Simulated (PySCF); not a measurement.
## 19F chemical shifts

[PySCF 2.14.0 with density-fitted response routines: shieldings: GIAO PBE0/pcSseg-1; geometry: GFN2-xTB; equivalent nuclei averaged; one computed conformer; non-relativistic; in vacuum]

Shieldings were converted by a linear fit to measured shifts: 19F: δ = 146.13 − 0.903σ +14.6 on sp3 carbon (rms 6.0 ppm, 223 shifts, 7.0 ppm with the 5 outliers that the fit left out vs CFCl3, solution or neat liquid). Occasional misses reach two or three times the rms, and more in compound classes unlike the fitted ones.

(1) Give the 19F shifts of `Cc1ocpc1C(F)(F)F`, `O=CO[C@@]1(F)COC[C@H](F)O1`.

(2) Order these by 19F shift, lowest first.
A. CC#CC(=O)F
B. CCCS(=O)(=O)C(F)(F)F
C. C=COC(F)(F)F
D. O=C1CC=C1F
E. C#CCC(=O)F

Results:

(1) 
| compound | environment | δ (ppm) |
| --- | --- | --- |
| Cc1ocpc1C(F)(F)F | fluorine of a CF3 group (×3) | -57.5 |
| [O:1]=[CH:2][O:3][C@@:4]1([F:5])[CH2:6][O:7][CH2:8][C@H:9]([F:10])[O:11]1 | F5: fluorine on an sp3 carbon | -57.3 |
| [O:1]=[CH:2][O:3][C@@:4]1([F:5])[CH2:6][O:7][CH2:8][C@H:9]([F:10])[O:11]1 | F10: fluorine on an sp3 carbon | -119.6 |

(2) D (-95.0 ppm, vinylic fluorine), B (-77.6 ppm, fluorine of an SCF3 group), C (-60.1 ppm, fluorine of an OCF3 group), E (42.2 ppm, fluorine bonded to C), A (53.7 ppm, fluorine bonded to C).

Cost: 7 timed runs behind this (PBE0/pcSseg-1 NMR shielding; inputs of 9 to 17 atoms) needed 8.9 to 93 s of wall time each (median 20 s), on one thread of various AMD EPYC and Arm Neoverse processors (where recorded). Some hosts were shared, so the times are rough.
